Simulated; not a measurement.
Values are calculated unless marked as measured or tabulated.
Q: Species: the polonium ion Po56+. Configuration: [Ar] 3d10 (the NIST ground configuration). Level of theory: Dirac Kohn-Sham, revPBE, spin-unpolarised, spherical densities, point nucleus (a radial shooting solver on a logarithmic mesh with Libxc functionals). Some entries of the table are withheld. Estimate them.

orbital  occ.  eigenvalue (eV)  <r^2> (bohr^2)
1s1/2       2        -96438.46       0.0003350
2s1/2       2        -20031.32        0.004987
2p1/2       2        -19395.45        0.003495
2p3/2       4        -16923.54        0.004659
3s1/2       2        -7135.353             (1)
3p1/2       2              (2)         0.02803
3p3/2       4              (3)         0.03358
3d3/2       4              (4)             (5)
3d5/2       6              (6)             (7)
4s1/2       0        -3573.831          0.1176
4p1/2       0        -3453.429          0.1145
4p3/2       0        -3247.479          0.1298
4d3/2       0        -3066.375          0.1193
4d5/2       0        -3021.321          0.1235
4f5/2       0        -2829.051         0.09776
4f7/2       0        -2814.606         0.09934

A: 
(1) 3s1/2 <r^2> (bohr^2): 0.03107
(2) 3p1/2 eigenvalue (eV): -6857.289
(3) 3p3/2 eigenvalue (eV): -6273.899
(4) 3d3/2 eigenvalue (eV): -5837.597
(5) 3d3/2 <r^2> (bohr^2): 0.02521
(6) 3d5/2 eigenvalue (eV): -5711.962
(7) 3d5/2 <r^2> (bohr^2): 0.02669

The calculation behind this took 0.09 s (wall time) on one thread (processor not recorded).
